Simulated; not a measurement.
Program: an electronic-structure code. Geometries: PBE0-D4/def2-TZVP. ΔE: electronic, gas phase. CCSD(T)/CBS adds triple-zeta CCSD(T) − MP2 to the extrapolated MP2 energy (def2 sets, frozen cores). For Sc outer-core shells are correlated without core-valence functions, which leaves a few kJ/mol of doubt a bond. Scalar relativity is left out up to krypton. Each species was taken in one conformer, which may not be the lowest.

`[NH2][Sc]([O][SiH3])[O][SiH3]` + `CC(=N)[SiH3]` → `C/C([SiH3])=N\[SiH3]` + `[NH2][Sc]([OH])[O][SiH3]`  (ligand exchange at the Si–O bond)

```csv
species,HF/CBS(def2) energy (Eh)
`[NH2][Sc]([O][SiH3])[O][SiH3]`,-1546.91031
`CC(=N)[SiH3]`,-423.24880
`C/C([SiH3])=N\[SiH3]`,-713.37959
`[NH2][Sc]([OH])[O][SiH3]`,-1256.74004
```

Work out ΔE.

ΔE = (-713.37959) + (-1256.74004) − (-1546.91031) − (-423.24880) = 0.03948 Eh = +103.7 kJ/mol. CCSD(T)/CBS gives +88.7 kJ/mol.

Largest T1 diagnostic among the species: 0.015.

From PBE to PBE0 (25 % exact exchange), in def2-TZVPP and without D4, ΔE moves by +5.1 kJ/mol. In def2-TZVPP, CCSD(T) changes the Hartree–Fock value by −12.4 kJ/mol (the triples alone add −2.3 kJ/mol) and MP2 changes it by −15.5 kJ/mol. The D4 term adds −4.7 kJ/mol with B3LYP and −2.6 kJ/mol with PBE0; it sums over pairs of atoms, weighted by their polarisabilities, and B3LYP, whose exchange is more repulsive, gets the larger term.

B3LYP here is the variant with VWN-RPA as its local correlation; programs differ in this.

Wall-clock times of runs on species here (11 to 14 atoms): PBE0-D4/def2-TZVPP single point (4 runs), 2.1 to 6.5 s each on 2 to 4 threads, plus one NVIDIA H100 GPU for 2 of the runs; PBE0-D4/def2-TZVP vibrational analysis (3 runs), 63 s to 3.3 min each on 2 threads, plus one NVIDIA H100 GPU for 2 of the runs. They ran on various AMD EPYC, Arm Neoverse and Intel Xeon processors. The hosts and some GPUs were shared, so the times are rough. The program was a development build.
